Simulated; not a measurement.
```yaml
crystal:
  periodic: [false, false, false]
  atoms:
    - {symbol: Se, position_ang: [0.626537, 1.643502, -0.818109]}
    - {symbol: Se, position_ang: [-2.018589, -0.524882, 0.457920]}
    - {symbol: Se, position_ang: [-1.090167, 1.680480, 0.732189]}
    - {symbol: Se, position_ang: [-0.642387, -1.389975, -1.188858]}
    - {symbol: Se, position_ang: [2.024333, 0.399259, 0.542645]}
    - {symbol: Se, position_ang: [1.100273, -1.808383, 0.274213]}
basis:
  gaussian: {orbitals: def2-TZVP, initial_orbitals: start.molden}
total_charge: 1
magnetization: {spin_polarized: true, initial_magnetization: 1}
hamiltonian: {xc: pbe0, dispersion: d4}
scf: {omitted_lower_state_checks: [starts]}
output: {orbitals: {seedname: orbitals}}
```

The file start.molden holds the orbitals of an earlier run on this structure, at another level or in another basis.

```sh
$ dft run in.yaml --threads 4 --pin off --events-out ev --progress --plain --max-ram 4787MiB
```

Task: Does this run fit into the memory that it is given?

Result: No. It has 288 basis functions, and the program plans for 6 GiB where 5 GiB are given.

Cost: the PBE0-D4/def2-TZVP single point behind this (6 atoms in its input) lasted 2.5 s of wall time on 4 threads of Arm Neoverse V1. The host was shared, so the time is rough. The program was a development build.
